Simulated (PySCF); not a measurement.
Diatomic anions of F with the sixth-period p block

PBE with double-zeta basis sets in PySCF, for the lowest determinant that a PBE0 search found; no spin–orbit coupling. De refers to high-spin ground-configuration atoms (the charge goes to the atom of lower measured ionisation energy or higher electron affinity, which is not always the lowest computed limit). A positive dipole points towards F; it is taken about the centre of mass and depends on that origin.

```tsv
M	basis	charged atom	state (unpaired electrons)	Re (Å)	ωe (cm⁻¹)	De (eV)	μ (D)
Pb	aug-cc-pVDZ-PP/aug-cc-pVDZ	F−	triplet (π ↑↑)	2.205	383	2.52	-3.11
Bi	aug-cc-pVDZ-PP/aug-cc-pVDZ	F−	doublet (π ↑)	2.169	421	1.70	-2.74
At	aug-cc-pVDZ-PP/aug-cc-pVDZ	F−	doublet (σ ↑)	2.474	248	1.99	-4.17
```

The shortest bond is that of BiF⁻ (2.169 Å), the longest that of AtF⁻ (2.474 Å). PbF⁻ is bound most strongly (2.52 eV) and BiF⁻ least (1.70 eV).

The state changes along the series, so neighbouring rows are not always alike in their bonding.

These are scalar-relativistic numbers at best; spin–orbit coupling would shift them, the dissociation energy most. For an ion De counts to the pair picked by the measured ionisation energies or electron affinities, which need not be the lowest pair at this level. The highest Kohn–Sham level is positive in some of these anions. Much of that is self-interaction error, but it also means that the finite basis helps to hold the extra electron. States were picked by a PBE0 search and need not be the measured ground states.
